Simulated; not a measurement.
Values are calculated unless marked as measured or tabulated.
Ionisation of the uranium ion U2+, [Rn] 5f4, to U3+, [Rn] 5f3, under several functionals. Scalar-relativistic Kohn-Sham, spin-polarised, spherical densities, finite nucleus; open shells are filled with parallel spins first (spin-orbit coupling, left out, can overturn this in heavy ions); a radial shooting solver on a logarithmic mesh with Libxc functionals. The NIST Atomic Spectra Database gives 19.8 eV (measured). Rank these functionals by the error of their Delta-SCF ionisation energy: MS2 meta-GGA; r2SCAN; exchange-only r2SCAN.

Answer. From best to worst: r2SCAN 19.938 eV (+0.138); MS2 meta-GGA 20.109 eV (+0.309); exchange-only r2SCAN 18.689 eV (-1.111). Open shells are spherical and high-spin; term and fine-structure splittings are not resolved. Spin-orbit splitting is averaged out at the scalar-relativistic level.

Timing: 6 timed runs behind this took 0.36 to 0.4 s of wall time each (median 0.39 s), on one thread (processor not recorded).
